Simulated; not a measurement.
Species: BNH5Cl, charge 0, singlet. BNH5Cl (SMILES ClB.N).
B3LYP-D3(BJ)/def2-TZVP minimum from the program:
```xyz
8

B     -0.5271    -0.6817     0.3259
H     -0.1591    -1.3612     1.2427
H     -1.6991    -0.7276     0.0775
Cl     0.0907     1.0792     0.4669
N      0.2433    -1.2505    -1.0015
H      0.0069    -0.6828    -1.8123
H     -0.0097    -2.2174    -1.1928
H      1.2509    -1.1946    -0.8709
```

Total energies in cc-pV(D+d)Z, 20 correlated electrons, 7 frozen orbitals. Open shells are spin-unrestricted; no spin-orbit coupling. Correlated methods leave the cores frozen. No relativity.

```json
[
 {"method": "HF", "program": "unnamed code", "energy (Eh)": "-541.60929", "minus CCSDT(Q) (mEh)": "479.46"},
 {"method": "MP2", "program": "unnamed code", "energy (Eh)": "-542.03441", "minus CCSDT(Q) (mEh)": "54.34"},
 {"method": "CCSD", "program": "unnamed code", "energy (Eh)": "-542.07630", "minus CCSDT(Q) (mEh)": "12.46"},
 {"method": "CCSD(T)", "program": "unnamed code", "energy (Eh)": "-542.08718", "minus CCSDT(Q) (mEh)": "1.57"},
 {"method": "CCSDT(Q)", "program": "unnamed code", "energy (Eh)": "-542.08875", "minus CCSDT(Q) (mEh)": "0.00"}
]
```

Rough core times of the program's runs on a shared machine: CCSD(T) under 20 s, CCSDT(Q) 5 min.
